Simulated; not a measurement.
All-electron atom: Cf XXIV in [Xe] 4f14 5d7. Calculated with a radial shooting solver on a logarithmic mesh with Libxc functionals: non-relativistic Kohn-Sham, TPSS, spin-polarised, spherical densities, point nucleus; open shells are filled with parallel spins first (spin-orbit coupling, left out, can overturn this in heavy ions); meta-GGA in the generalised Kohn-Sham scheme; relativity is left out, which matters for an element this heavy.

Normalised radial functions P(r) = r R(r), r in bohr:

| r | 4f down | 5s up | 5s down |
|---|---|---|---|
| 0.0007654 | 0.0000 | 0.0639 | 0.0640 |
| 0.0008699 | 0.0000 | 0.0719 | 0.0720 |
| 0.0009966 | 0.0000 | 0.0813 | 0.0815 |
| 0.001142 | 0.0000 | 0.0918 | 0.0920 |
| 0.001298 | 0.0000 | 0.1027 | 0.1029 |
| 0.001487 | 0.0000 | 0.1155 | 0.1156 |
| 0.00169 | 0.0000 | 0.1285 | 0.1287 |
| 0.001936 | 0.0000 | 0.1435 | 0.1437 |
| 0.0022 | 0.0000 | 0.1587 | 0.1589 |
| 0.002521 | 0.0000 | 0.1758 | 0.1760 |
| 0.002888 | 0.0000 | 0.1936 | 0.1939 |
| 0.003283 | 0.0000 | 0.2109 | 0.2112 |
| 0.003761 | 0.0000 | 0.2292 | 0.2296 |
| 0.004274 | 0.0000 | 0.2460 | 0.2464 |
| 0.004897 | 0.0000 | 0.2624 | 0.2628 |
| 0.00561 | 0.0000 | 0.2765 | 0.2769 |
| 0.006377 | 0.0001 | 0.2862 | 0.2867 |
| 0.007306 | 0.0001 | 0.2915 | 0.2919 |
| 0.008303 | 0.0002 | 0.2900 | 0.2905 |
| 0.009513 | 0.0004 | 0.2796 | 0.2801 |
| 0.0109 | 0.0006 | 0.2581 | 0.2585 |
| 0.01239 | 0.0010 | 0.2257 | 0.2260 |
| 0.01419 | 0.0017 | 0.1768 | 0.1771 |
| 0.01613 | 0.0027 | 0.1163 | 0.1164 |
| 0.01848 | 0.0043 | 0.0366 | 0.0367 |
| 0.021 | 0.0068 | -0.0510 | -0.0511 |
| 0.02406 | 0.0110 | -0.1535 | -0.1537 |
| 0.02757 | 0.0174 | -0.2585 | -0.2589 |
| 0.03133 | 0.0268 | -0.3502 | -0.3507 |
| 0.0359 | 0.0416 | -0.4271 | -0.4277 |
| 0.0408 | 0.0624 | -0.4664 | -0.4671 |
| 0.04674 | 0.0945 | -0.4581 | -0.4587 |
| 0.05355 | 0.1407 | -0.3860 | -0.3865 |
| 0.06086 | 0.2013 | -0.2554 | -0.2557 |
| 0.06973 | 0.2887 | -0.0569 | -0.0569 |
| 0.07925 | 0.3970 | 0.1660 | 0.1663 |
| 0.0908 | 0.5435 | 0.4028 | 0.4035 |
| 0.1032 | 0.7122 | 0.5788 | 0.5798 |
| 0.1182 | 0.9213 | 0.6616 | 0.6625 |
| 0.1355 | 1.1523 | 0.5926 | 0.5933 |
| 0.154 | 1.3755 | 0.3757 | 0.3759 |
| 0.1764 | 1.5976 | 0.0135 | 0.0130 |
| 0.2005 | 1.7688 | -0.3806 | -0.3818 |
| 0.2297 | 1.8836 | -0.7439 | -0.7454 |
| 0.2631 | 1.9069 | -0.9283 | -0.9296 |
| 0.2991 | 1.8350 | -0.8588 | -0.8593 |
| 0.3426 | 1.6626 | -0.5115 | -0.5105 |
| 0.3894 | 1.4288 | 0.0104 | 0.0130 |
| 0.4461 | 1.1364 | 0.6386 | 0.6421 |
| 0.5111 | 0.8369 | 1.1796 | 1.1821 |
| 0.5809 | 0.5804 | 1.4854 | 1.4858 |
| 0.6656 | 0.3585 | 1.5349 | 1.5330 |
| 0.7564 | 0.2067 | 1.3508 | 1.3489 |
| 0.8667 | 0.1023 | 1.0130 | 1.0121 |
| 0.985 | 0.0464 | 0.6685 | 0.6683 |
| 1.128 | 0.0171 | 0.3655 | 0.3667 |
| 1.293 | 0.0053 | 0.1676 | 0.1690 |
| 1.469 | 0.0014 | 0.0673 | 0.0682 |
| 1.684 | 0.0003 | 0.0206 | 0.0210 |
| 1.913 | 0.0000 | 0.0054 | 0.0055 |
| 2.192 | 0.0000 | 0.0010 | 0.0010 |

4f down: eigenvalue -1100.2 eV, 0 radial nodes, <r> = 0.307 bohr, 90 % of the charge inside 0.469 bohr. 5s up: eigenvalue -798.66 eV, 4 radial nodes at r = 0.0195, 0.0721, 0.177, 0.389 bohr, <r> = 0.651 bohr, 90 % of the charge inside 0.906 bohr. 5s down: eigenvalue -793.95 eV, 4 radial nodes at r = 0.0195, 0.0721, 0.177, 0.388 bohr, <r> = 0.651 bohr, 90 % of the charge inside 0.906 bohr.

Time and hardware: the calculation behind this took 0.19 s on one thread (processor not recorded).
